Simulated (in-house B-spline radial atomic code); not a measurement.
Configurations of Bk II (Bk+), with energies counted from [Rn] 5f9 7s1. Method: Dirac-Hartree-Fock, average of configuration, Fermi nucleus of rms radius 5.81532 fm. Calculated with a B-spline radial code for spherical atoms. Energies include first-order Breit, QED and recoil terms.

Occupations are held fixed; configurations that lie above the ionisation limit could autoionise.

```json
{"configuration": "[Rn] 5f8 7s1 8g1", "E - E(ref) (eV)": "12.215", "highest orbital": "8g7/2", "its <r> (bohr)": "42.92"}
{"configuration": "[Xe] 4f14 5d10 5f9 6s2 6p5 7s1 8g1", "E - E(ref) (eV)": "35.088", "highest orbital": "8g7/2", "its <r> (bohr)": "42.92"}
{"configuration": "[Xe] 4f14 5d10 5f9 6s2 6p5 7s1 10g1", "E - E(ref) (eV)": "35.395", "highest orbital": "10g7/2", "its <r> (bohr)": "69.89"}
{"configuration": "[Xe] 4f14 5d9 5f10 6s2 6p6 7s1", "E - E(ref) (eV)": "125.35", "highest orbital": "7s1/2", "its <r> (bohr)": "3.839"}
{"configuration": "[Xe] 4f14 5d9 5f9 6s2 6p6 7s1 8p1", "E - E(ref) (eV)": "135.07", "highest orbital": "8p3/2", "its <r> (bohr)": "9.919"}
{"configuration": "[Xe] 4f14 5d9 5f9 6s2 6p6 7s1 10g1", "E - E(ref) (eV)": "138.66", "highest orbital": "10g7/2", "its <r> (bohr)": "69.9"}
```

Task: Order these further configurations by energy, lowest first.
A. [Xe] 4f14 5d9 5f9 6s2 6p6 7s1 8g1
B. [Rn] 5f9 11g1
C. [Rn] 5f9 10g1
D. [Xe] 4f14 5d9 5f9 6s2 6p6 7s1 9g1
E. [Rn] 5f8 7s1 10g1

Result: C (10.547 eV), B (10.642 eV), E (12.521 eV), A (138.35 eV), D (138.53 eV).

Task: How far above the reference does [Rn] 5f9 5g1 lie?

Result: 8.9143 eV; its least bound orbital is 5g7/2 with <r> = 13.75 bohr.

Task: How far above the reference does [Rn] 5f9 8g1 lie?

Result: 10.241 eV; its least bound orbital is 8g7/2 with <r> = 42.99 bohr.

Time and hardware: 14 timed runs behind this took 2 to 12 s of wall time each (median 8.8 s), on one thread (processor not recorded).
